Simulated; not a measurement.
## Telling isomers of H6PSbSi2 apart by their spectra

These gas-phase data were calculated for one isomer of H6PSbSi2 at PBE0-D3(BJ)/def2-SVP (harmonic, unscaled wavenumbers; equilibrium rotational constants with average atomic masses):

- rotational constants: 2.461, 1.342, 0.9474 GHz
- all wavenumbers above 1500 cm⁻¹: 2375, 2227, 2217, 2204, 2199, 1944

Candidates:

(1) `[SiH3][Sb]1[SiH2][PH]1`, a singlet
(2) `[SiH2]1[SiH2][SbH][PH]1`, a singlet
(3) `[SiH2]1P[SiH2][SbH]1`, a singlet

Problem. Which candidate do the data belong to? Where the bands don't settle it, estimate the moments of inertia from typical bond lengths.

Solution. Candidate (2). The rotational constants decide: (1) would give 2.057, 1.416, 1.173 GHz; (3) would give 2.969, 1.141, 0.889 GHz.

The same quantities for all candidates:

```tsv
	rotational constants (GHz)	wavenumbers above 1500 cm⁻¹	E above the lowest, PBE0-D3(BJ)/def2-SVP (kcal/mol)
(1)	2.057, 1.416, 1.173	2385, 2268, 2244, 2233, 2228, 2210	3.8
(2)	2.461, 1.342, 0.9474	2375, 2227, 2217, 2204, 2199, 1944	2.9
(3)	2.969, 1.141, 0.889	2367, 2234, 2231, 2217, 2214, 1955	0.0
```

Atoms past krypton carry core potentials. Programs: an electronic-structure code.

Cost: 6 timed runs behind this (inputs of 10 atoms) needed 25 s to 1.9 min of wall time each (median 80 s), on 2 threads of Intel Xeon 6975P-C (Granite Rapids). Launch command: `dft run input.yaml --threads 2 --pin off --max-ram 4350MiB --events-out events.jsonl --progress --plain --runs-dir runs`. The hosts were shared with other jobs. The program was a development build.
